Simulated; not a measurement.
Reactions of `CC[O][Ti]([F])([F])[F]`.

Gas-phase electronic energies from the program, PBE0-D4/def2-TZVP geometries. CCSD(T)/CBS is the MP2 limit (def2-TZVPP, def2-QZVPP) plus CCSD(T) − MP2 in def2-TZVPP, frozen cores. This one scheme is used for every species. DFT in def2-TZVPP. B3LYP here is the variant with VWN-RPA as its local correlation; programs differ in this. Elements past krypton have def2 core potentials. For Br, Ga, I, Se, Ti outer-core shells are correlated without core-valence functions, which leaves a few kJ/mol of doubt a bond. Scalar relativity is left out up to krypton. One conformer a species, not always the lowest.

| reaction | CCSD(T)/CBS(def2) (eV) |
| --- | --- |
| `CC[O][Ti]([F])([F])[F]` + HI → `[F][Ti]([F])([F])[I]` + `CCO` | ? |
| `CC[O][Ti]([F])([F])[F]` + `C[Si](F)(F)I` → `[F][Ti]([F])([F])[I]` + `CCO[Si](C)(F)F` | -0.24 |
| `CC[O][Ti]([F])([F])[F]` + `FC(F)F` → `FC(F)(F)C[O][Ti]([F])([F])[F]` + CH₄ | -0.08 |
| `CC[O][Ti]([F])([F])[F]` + `FBS` → `CCB(F)S` + `[OH][Ti]([F])([F])[F]` | -0.66 |
| `CC[O][Ti]([F])([F])[F]` → `[OH][Ti]([F])([F])[F]` + `C=C` | ? |
| `CC[O][Ti]([F])([F])[F]` + HBr → `[F][Ti]([F])([F])[Br]` + `CCO` | 0.07 |
| `CC[O][Ti]([F])([F])[F]` + H₂O → `[OH][Ti]([F])([F])[F]` + `CCO` | 0.29 |
| `CC[O][Ti]([F])([F])[F]` + H₂Se → `[F][Ti]([F])([F])[SeH]` + `CCO` | 0.58 |
| `CC[O][Ti]([F])([F])[F]` + `[OH][Ga]([F])[Cl]` → `CC[O][Ga]([F])[Cl]` + `[OH][Ti]([F])([F])[F]` | 0.25 |
| `CC[O][Ti]([F])([F])[F]` + `OCC(F)(F)F` → `FC(F)(F)C[O][Ti]([F])([F])[F]` + `CCO` | ? |

**Question.** Fill in the missing values. (Best estimate.)

**Answer.** Computed: `CC[O][Ti]([F])([F])[F]` + HI → `[F][Ti]([F])([F])[I]` + `CCO`: +0.17 eV; `CC[O][Ti]([F])([F])[F]` → `[OH][Ti]([F])([F])[F]` + `C=C`: +0.89 eV; `CC[O][Ti]([F])([F])[F]` + `OCC(F)(F)F` → `FC(F)(F)C[O][Ti]([F])([F])[F]` + `CCO`: +0.19 eV.

Largest T1 diagnostic: 0.023, for `[OH][Ti]([F])([F])[F]`.

Wall times of runs on species here (2 to 15 atoms): PBE0-D4/def2-TZVPP single point (21 runs), 0.2 to 8 s each on 2 to 4 threads, plus one NVIDIA H100 GPU for 4 of the runs; PBE0-D4/def2-TZVP vibrational analysis (20 runs), 0.8 s to 2.6 min each on 2 to 4 threads, plus one NVIDIA H100 GPU for 3 of the runs. They ran on various AMD EPYC and Arm Neoverse processors (where recorded). Some hosts and some GPUs were shared, so the times are rough. The program was a development build.
